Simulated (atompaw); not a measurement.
# Pseudopotential generation for K: PAW (atompaw), LDA (PW92), scalar-relativistic.

```json
{
  "Element": "potassium (K)",
  "Generator": "atompaw 4.2.0.5",
  "Type": "PAW",
  "Functional": "LDA (PW92)",
  "Relativity": "scalar-relativistic",
  "Frozen core": "[Ar]",
  "Valence charge": "1",
  "Reference configuration": "4s1 4p0",
  "Partial waves": "4s (bound): rc 3.00 bohr; 4s channel at 0.75 Ry: rc 3.00 bohr; 4p (bound, empty): rc 3.00 bohr; 4p channel at 2.7 Ry: rc 3.00 bohr; 3d channel at 0.3 Ry: rc 3.00 bohr",
  "Local potential": "vpsmatchnc scheme with l = 3 at 1 Ry, radius 2.30 bohr",
  "Core correction": "smooth core density matched at 2.15 bohr",
  "Augmentation charge": "besselshape compensation charge, radius 2.35 bohr; PAW radius 3.00 bohr; waves and projectors: custom rrkj vanderbiltortho"
}
```

All-electron outer shells of the reference configuration (LDA (PW92), scalar-relativistic, ld1.x):

```tsv
shell	level (eV)	outermost node (bohr)	outermost maximum (bohr)
3s	-35.18	0.48	1.07
3p	-18.84	0.45	1.15
4s	-2.43	1.59	4.03
4p	-0.84	1.88	5.71
```

(1) Does this generation succeed?

Answers

(1) No. atompaw 4.2.0.5 stopped with "atompaw: The overlap operator has at least one negative eigenvalue!": the overlap operator built from these waves and projectors is not positive definite.

Cost: the atompaw run behind this lasted 3.4 s of wall time on one thread (processor not recorded).
